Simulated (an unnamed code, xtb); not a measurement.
## Ranking isomers of CHCl2F2Si+

5 gas-phase structures of CHCl2F2Si+, found in a search over its isomers (lower ones may exist). Each was relaxed with GFN2-xTB; where two conformers were screened, the lower at r2SCAN-D4/def2-SVP is listed:

A. a singlet given by its coordinates
B. `F[Si](F)(Cl)[CH+]Cl`, a singlet
C. a singlet given by its coordinates
D. `F[C+](Cl)[Si@H](F)Cl`, a singlet
E. `F[SiH](F)[C+](Cl)Cl`, a singlet

C (Å):

```yaml
atoms:
  - { symbol: C, position_ang: [-1.7963, 1.5845, -1.6616] }
  - { symbol: Cl, position_ang: [-1.3399, 1.6734, 0.1448] }
  - { symbol: Cl, position_ang: [-4.1895, -0.7896, -0.7533] }
  - { symbol: F, position_ang: [-0.7033, 1.6702, -2.4101] }
  - { symbol: F, position_ang: [-1.2147, -1.1337, -1.2600] }
  - { symbol: Si, position_ang: [-2.4389, -0.1463, -1.2020] }
  - { symbol: H, position_ang: [-2.4632, 2.4172, -1.9056] }
```

Close contacts (Å): C1–Cl2 1.87, C1–F4 1.33, C1–Si6 1.90, Cl2–Si6 2.52, Cl3–Si6 1.92, F5–Si6 1.57, C1–H7 1.09.

A (Å):

| atom | x (Å) | y (Å) | z (Å) |
| --- | --- | --- | --- |
| C | -1.3526 | 1.1832 | -1.3877 |
| Cl | -1.0366 | -0.0985 | -2.6906 |
| Cl | 0.1991 | -0.7897 | 1.0717 |
| F | -2.5859 | 1.0403 | -0.9020 |
| F | 1.3695 | 1.1473 | -0.9688 |
| Si | 0.0787 | 0.4856 | -0.3478 |
| H | -1.2689 | 2.1798 | -1.8479 |

Close contacts (Å): C1–Cl2 1.85, C1–F4 1.33, C1–Si6 1.90, Cl2–Si6 2.66, Cl3–Si6 1.91, F5–Si6 1.58, C1–H7 1.10.

**Question.** Which do you expect lowest at r2SCAN-D4/def2-SVP, and how would the others follow?

**Answer.** Calculated order at r2SCAN-D4/def2-SVP: B (0.0), E (20.5), C (21.1), A (24.3), D (30.2) kcal/mol. Less than 1 kcal/mol parts E and C, so the order within that pair means little.

Energies above the lowest of each column, in kcal/mol; the last columns are at B3LYP/6-31G* geometries and were run for some of them only (a dash: not run or not comparable):

```csv
structure,GFN2-xTB,HF/STO-3G,r2SCAN-D4/def2-SVP,B3LYP/6-31G*,CCSD(T)/def2-SVP + ΔMP2/def2-TZVPP
B,0.0,25.3,0.0,0.0,0.0
E,0.0,46.5,20.5,23.0,25.4
C,10.0,0.0,21.1,–,–
A,7.3,2.2,24.3,–,–
D,20.2,17.2,30.2,–,–
```

CCSD(T)/def2-SVP + ΔMP2/def2-TZVPP puts B lowest of those it was run on; HF/STO-3G picks C. Some further structures that were screened fall inside this span and aren't listed. Flexible structures stand in one conformer each, not always the lowest. E keeps a small imaginary mode. Frequencies (B3LYP/6-31G*) were run for B, E alone. ΔMP2 is the change of the MP2 energy from the smaller to the larger basis.

Over these structures GFN2-xTB departs from r2SCAN-D4/def2-SVP by 5.7 kcal/mol on average once a common shift is removed. The r2SCAN-D4/def2-SVP energy: about 4.2 s on a shared host (unnamed code; Pople sets with spherical d functions).

Hardware for the timed runs behind this: one thread of Arm Neoverse V2. The machines were shared with other jobs. The unnamed code was a development build.
